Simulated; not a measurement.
Reactions of C₃H₅FSn, SMILES `C#[C][SnH]([CH3])[F]`.

Computed with an electronic-structure code on PBE0-D4/def2-TZVP structures; ΔE is electronic, products minus reactants. CCSD(T)/CBS is the MP2 limit (def2-TZVPP, def2-QZVPP) plus CCSD(T) − MP2 in def2-TZVPP, frozen cores. This one scheme is used for every species, atoms too. Functionals use def2-TZVPP. B3LYP here is the variant with VWN-RPA as its local correlation; programs differ in this. Open shells (•) are unrestricted, without spin–orbit coupling. Spin–orbit coupling would lower the free atoms: a little for C, F; strongly for Sn. def2 core potentials past Kr. Bonds to Ge, Se, Sn are less sure, by a few kJ/mol each and by 10 to 20 or more in all where they break to atoms, as the def2 sets lack core-valence functions. Scalar relativity is left out up to krypton. One conformer a species, not always the lowest.

| reaction | PBE-D4 (kcal/mol) | HF/CBS(def2) (kcal/mol) | B3LYP-D4 (kcal/mol) |
| --- | --- | --- | --- |
| `C#[C][SnH]([CH3])[F]` + `C[SeH]` → `C#C[Se]C` + `[CH3][SnH2][F]` | 8.4 | 14.0 | 10.1 |
| `C#[C][SnH]([CH3])[F]` + CH₄ → `C#[C][SnH]([CH3])[CH3]` + H–F | 20.1 | 25.2 | 21.9 |
| `C#[C][SnH]([CH3])[F]` + H₂ → `C#[C][SnH2][CH3]` + H–F | 11.0 | 10.2 | 11.7 |
| `C#[C][SnH]([CH3])[F]` + `C[SiH](F)[SeH]` → `C#[C][SnH]([CH3])[CH3]` + `F[SiH](F)[SeH]` | -11.6 | -14.3 | -13.0 |
| `C#[C][SnH]([CH3])[F]` + H₂S → `[CH3][SnH]([F])[SH]` + `C#C` | -13.3 | -10.9 | -12.7 |
| `C#[C][SnH]([CH3])[F]` + `CCO` → `CC[O][SnH]([CH3])[F]` + `C#C` | -3.0 | -1.1 | -4.0 |
| `C#[C][SnH]([CH3])[F]` + `[F][Ge][SH]` → `C[S][Ge][F]` + `C#[C][SnH2][F]` | 10.2 | 12.1 | 10.7 |
| `C#[C][SnH]([CH3])[F]` + `CC(C)(C)N` → `[CH3][SnH]([F])[NH]C(C)(C)C` + `C#C` | 3.9 | 8.7 | 3.4 |
| `C#[C][SnH]([CH3])[F]` → `C#C` + `[CH3][Sn][F]` | 5.5 | 7.8 | 3.7 |
| `C#[C][SnH]([CH3])[F]` → 3 C• + F• + 5 H• + Sn• | 916.0 | 650.6 | 893.7 |

(1) Give the CCSD(T)/CBS values in the same order. (An estimate is asked.)

Largest T1 diagnostic: 0.015, for `[CH3][Sn][F]`.

Results:

(1) The calculation gave: 13.0, 18.3, 10.6, -15.1, -11.6, -3.2, 13.1, 3.1, 10.3, 903.4 kcal/mol.

Wall-clock times of runs on species here (2 to 22 atoms): PBE0-D4/def2-TZVPP single point (22 runs), 0.05 to 9 s each on 2 to 6 threads, plus one NVIDIA H100 GPU for 3 of the runs; B3LYP-D4/def2-TZVPP single point (22 runs), 0.1 to 11 s each on 2 to 6 threads, plus one NVIDIA H100 GPU for 3 of the runs; MP2/def2-QZVPP single point (16 runs), 3.3 to 42 s each on 2 to 6 threads, plus one NVIDIA H100 GPU for 3 of the runs; PBE0-D4/def2-TZVP vibrational analysis (19 runs), 0.15 s to 5.1 min each on 2 to 4 threads. They ran on various AMD EPYC, Arm Neoverse and Intel Xeon processors (where recorded). Some hosts and some GPUs were shared with other jobs. The program was a development build.
